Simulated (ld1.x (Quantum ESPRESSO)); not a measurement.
## Varying the RRKJ potential for promethium

Base potential:

promethium, norm-conserving RRKJ (Kleinman–Bylander form), made with ld1.x (Quantum ESPRESSO) 7.5 (PBEsol, scalar-relativistic). Core [Kr] 4d10, reference 4f5 5s2 5p6 5d0 6s2 6p0. Waves: 5s (bound): rc 2.30 bohr; 5p (bound): rc 1.95 bohr; 5d (bound, empty): rc 3.50 bohr; 4f (bound): rc 0.85 bohr. Local part: all-electron potential smoothed inside 1.75 bohr (lloc = -1). Core correction: none. rho0 = 0.02.

Occupied shells without a wave of their own: 6s. They enter only through the test configuration that unscreens the potential.

Cutoffs, loose and tight: the cutoffs (Ry, on a coarse ladder) from which the occupation-weighted sum of valence levels, in a spherical-Bessel basis at the reference potential, stays within 10 and 1 mRy of its value at 400 Ry. They do not see the model core or the augmentation charge, which bear on the density cutoff. Test errors are all-electron minus pseudo excitation energies from the reference, over the configurations 4f5 5s2 5p6 5d0 6s1 6p0; 4f5 5s2 5p6 5d0 6s0 6p0; 4f4 5s2 5p6 5d0 6s0 6p0; 4f5 5s2 5p5 5d0 6s2 6p0; 4f5 5s2 5p6 5d0 6s0 6p2; 4f4 5s2 5p6 5d1 6s2 6p0; 4f6 5s2 5p6 5d0 6s0 6p0. A dash means not determined; rows that change the core or the reference have their own tests.

On the changes marked as counting shells twice: ld1.x takes every shell without a wave as core, so the model core holds the marked electrons as well and exchange and correlation see them twice. This cancels in the reference configuration, but the file is broken for other ones, and its errors say nothing about a proper core correction.

| change | outcome | cutoff, loose | cutoff, tight | bound ghosts | largest test error (meV) |
| --- | --- | --- | --- | --- | --- |
| base | generated, misses its reference levels by 0.26 eV | 300 Ry | over 300 Ry | none | -2002 |
| local potential all-electron potential smoothed inside 3.46 bohr (lloc = -1) | generated, misses its reference levels by 0.35 eV | 300 Ry | over 300 Ry | none | no test is counted, since the test run did not reproduce the reference configuration |
| core correction a·sin(br)/r model core inside 0.82 bohr (6s counted twice) | generated, misses its reference levels by 0.26 eV | 300 Ry | over 300 Ry | none | -2919 |
| core [Xe], valence charge 7; reference 4f5 5d0 6s1.5 6p0; waves now 6s (bound): rc 3.75 bohr; 6p (bound): rc 4.20 bohr; 5d (bound): rc 2.45 bohr; 4f (bound): rc 1.25 bohr; core correction Bessel-smoothed model core inside 1.25 bohr | failed: compute_chi: n is too large | – | – | – | – |
| local potential the s channel | failed: run_pseudo: Errors in PS-KS equation | – | – | – | – |
| type PAW; waves now 5s (bound): rcut 2.00, rcutus 2.30 bohr; 6s (bound): rcut 2.00, rcutus 2.30 bohr; 5p (bound): rc 1.95 bohr; 6p (bound): rc 1.95 bohr; 5d (bound): rcut 3.05, rcutus 3.50 bohr; 5d channel at 1.7 Ry: rcut 3.05, rcutus 3.50 bohr; 4f (bound): rcut 0.75, rcutus 0.85 bohr; 4f channel at 0.2 Ry: rcut 0.75, rcutus 0.85 bohr; local potential all-electron potential smoothed inside 3.20 bohr (lloc = -1); core correction a·sin(br)/r model core, default radius (ld1.x builds one for every PAW set, though the input has nlcc=.false.); augmentation GAUSS, radius 0.75 bohr; rho0 0 | failed: invmat: error in DGETRF | – | – | – | – |
| wave 5p (bound): rc 1.95 bohr becomes 5p (bound): rc 1.66 bohr | failed: compute_phi: phi has nodes before r_c | – | – | – | – |

Run times: 7 timed runs behind this (4 unconverged or failed) lasted 0.67 to 7.3 s of wall time each (median 1 s), on one thread (processor not recorded).
